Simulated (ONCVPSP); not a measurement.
Plane-wave convergence, ONCV potential for Sc

ONCVPSP 4.0.1 input, shortened (lines: element, Z, core and valence counts, functional; n l f; lmax; l rc ep ncon nbas qcut; lloc lpopt rc5 dvloc0; l nproj debl; icmod fcfact rcfact), PBE, fully relativistic:

```
  Sc 21.00    5    3        4      upf
    1    0    2.00
    2    0    2.00
    2    1    6.00
    3    0    2.00
    3    1    6.00
    3    2    1.00
    4    0    1.50
    4    1    0.50
    2
    0    3.20    0.00    4    8    1.60
    1    2.90    0.00    4    7    3.10
    2    2.10    0.00    3    8    5.90
    4    5    1.45    0.00
    0    3    0.30
    1    1    1.30
    2    1    0.70
    3    2.00    1.25
```

Open shells are filled in proportion to 2j + 1.

For each optimised wave give the share of its norm inside rc, the residual kinetic energy above qcut (Ha) and the cutoffs (Ha) for errors of 10, 1, 0.1 and 0.01 mHa per electron.

```
         wave  norm inside rc  residual KE  10 mHa  1 mHa  0.1 mHa  0.01 mHa
           4s           0.403      5.1e-03     0.8    4.3     15.4      18.4
s projector 2           0.191      7.7e-03     1.2    3.2     11.0      22.1
s projector 3           0.137      2.2e-02     1.5    3.7      9.2      22.0
     4p j=3/2           0.120      7.6e-05     0.4    1.0      4.2      15.7
     4p j=1/2           0.123      6.5e-05     0.4    1.0      3.5      15.5
     3d j=5/2           0.694      1.4e-04    12.7   15.5     19.3      74.0
     3d j=3/2           0.696      1.4e-04    12.7   15.5     19.4      74.1
```

The occupied waves need 15 Ha and 19 Ha for 1 and 0.1 mHa. Note: ghosts flagged at negative energy: s at -893.3 eV; GHOST(+) flagged for s at 3.9 eV. A true bound ghost makes a file unfit for plane-wave use. 2 of 4 tests not solved or not reliable.

Timing: the ONCVPSP run behind this took 5.5 s (wall time) on one thread (processor not recorded).
